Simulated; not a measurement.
Values are calculated unless marked as measured or tabulated.
Problem. Species: Md60+. Configuration: [Kr] 4d5 (the NIST ground configuration). Level of theory: scalar-relativistic Kohn-Sham, LDA (Slater exchange, VWN5 correlation), spin-polarised, spherical densities, finite nucleus; open shells are filled with parallel spins first (spin-orbit coupling, left out, can overturn this in heavy ions); Fermi nuclear charge, rms radius 5.89 fm (estimated from 0.836 A^(1/3) + 0.57 fm) (a radial shooting solver on a logarithmic mesh with Libxc functionals). Some entries of the table are withheld. Estimate them.

orbital,occ.,eigenvalue (eV),r(max) (bohr)
1s up,1,-149544.1,0.006783
1s down,1,-149543.7,0.006783
2s up,1,-31785.63,0.04157
2s down,1,-31777.37,0.04156
2p up,3,-26127.83,0.03660
2p down,3,-26120.30,0.03659
3s up,1,-10698.55,0.1180
3s down,1,-10692.79,0.1180
3p up,3,-9146.770,0.1229
3p down,3,-9140.516,0.1229
3d up,5,-8021.515,0.1006
3d down,5,-8013.597,0.1007
4s up,1,-4952.856,0.2518
4s down,1,-4933.650,0.2517
4p up,3,(1),0.2690
4p down,3,(2),0.2689
4d up,5,(3),0.2646
4d down,0,(4),0.2646

Solution. 
(1) 4p up eigenvalue (eV): -4390.197
(2) 4p down eigenvalue (eV): -4371.335
(3) 4d up eigenvalue (eV): -3944.001
(4) 4d down eigenvalue (eV): -3924.999

The run behind this took 0.18 s (wall time) on one thread (processor not recorded).
